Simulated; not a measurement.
Values are calculated unless marked as measured or tabulated.
Exchange energies: the exact (Fock) value of the Kohn-Sham orbitals and density-functional approximations, as 100 (|E| - |E exact|)/|E exact|, negative where the magnitude is too small. Species: Rh30+ [Ne] 3s2 3p3; Bi [Hg] 6p3; As [Ar] 3d10 4s2 4p3; Yb [Xe] 4f14 6s2. Level of theory: non-relativistic Kohn-Sham, PBE, spin-polarised, spherical densities, point nucleus (a radial shooting solver on a logarithmic mesh with Libxc functionals). Every spin shell is full or empty, so the densities are truly spherical. Functionals are evaluated on that one density, not self-consistently.

[
 {"functional": "exact (hartree)", "Rh30+": "-85.7964", "Bi": "-366.134", "As": "-81.3857", "Yb": "-275.800"},
 {"functional": "LDA", "Rh30+": "-7.05", "Bi": "-3.76", "As": "-5.61", "Yb": "-3.79"},
 {"functional": "B88", "Rh30+": "+0.08", "Bi": "+0.04", "As": "+0.19", "Yb": "+0.35"},
 {"functional": "PBEsol", "Rh30+": "-3.10", "Bi": "-1.79", "As": "-2.48", "Yb": "-1.63"},
 {"functional": "revPBE", "Rh30+": "-0.12", "Bi": "-0.28", "As": "-0.09", "Yb": "+0.02"},
 {"functional": "RPBE", "Rh30+": "-0.02", "Bi": "-0.25", "As": "-0.01", "Yb": "+0.06"},
 {"functional": "PW86", "Rh30+": "+0.31", "Bi": "-0.42", "As": "+0.22", "Yb": "-0.05"},
 {"functional": "revTPSS", "Rh30+": "-0.67", "Bi": "-0.92", "As": "-0.67", "Yb": "-0.65"},
 {"functional": "r2SCAN", "Rh30+": "-0.09", "Bi": "-0.20", "As": "+0.07", "Yb": "+0.05"},
 {"functional": "TASK", "Rh30+": "-2.89", "Bi": "-1.80", "As": "-2.44", "Yb": "-1.79"}
]

Run times: 4 timed runs behind this needed 0.12 to 0.33 s of wall time each, on one thread (processor not recorded).
